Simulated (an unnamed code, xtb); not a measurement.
# Two isomers of C6H2N2S

We compare X, `N#Cc1cscc1C#N`, a singlet, with Y, `N#Cc1csc(C#N)c1`, a singlet. Both are isolated molecules in the gas phase, relaxed with B3LYP-D3(BJ)/def2-SVP.

Question: Estimate which is lower in electronic energy at CCSD(T)/def2-SVP + ΔMP2/def2-TZVPP, and by roughly how much.

Answer: Too close to call at this level: CCSD(T)/def2-SVP + ΔMP2/def2-TZVPP gives E(Y) − E(X) = +0.004 eV.

Level by level:

| level | geometry | E(Y) − E(X) (eV) | departure from the last row (eV) | job, with rough time for the two |
| --- | --- | --- | --- | --- |
| GFN2-xTB | GFN2-xTB | −0.024 | −0.028 | optimisation |
| HF/STO-3G | GFN2-xTB | −0.016 | −0.020 | single point, 0.44 s |
| r2SCAN-D4/def2-SVP | GFN2-xTB | −0.041 | −0.045 | single point, 3.9 s |
| B3LYP-D3(BJ)/def2-SVP | B3LYP-D3(BJ)/def2-SVP | −0.029 | −0.033 | optimisation, 26 s |
| HF/def2-SVP | B3LYP-D3(BJ)/def2-SVP | −0.023 | −0.027 | part of the CCSD(T) run |
| MP2/def2-SVP | B3LYP-D3(BJ)/def2-SVP | −0.004 | −0.008 | part of the CCSD(T) run |
| CCSD(T)/def2-SVP | B3LYP-D3(BJ)/def2-SVP | −0.017 | −0.021 | single point |
| CCSD(T)/def2-SVP + ΔMP2/def2-TZVPP | B3LYP-D3(BJ)/def2-SVP | +0.004 |  | single point, 71 s |

As drawn, both hold the same kinds of bond in the same numbers.

The largest departure from CCSD(T)/def2-SVP + ΔMP2/def2-TZVPP is that of r2SCAN-D4/def2-SVP, 0.045 eV. The last row adds to CCSD(T) the change of the MP2 difference between the two basis sets, here +0.021 eV.

With thermal terms from frequencies at re-optimised GFN2-xTB minima (ideal gas, soft modes damped towards free rotors, one conformer each, 298.15 K, 1 atm): the zero-point term adds +0.001 eV; ΔH is +0.005 and ΔG −0.013 eV.

The correlated steps freeze 13 core orbitals. Run with the unnamed code, xtb 6.7.1; the last row on 4 threads of Arm Neoverse V1 on a shared host.
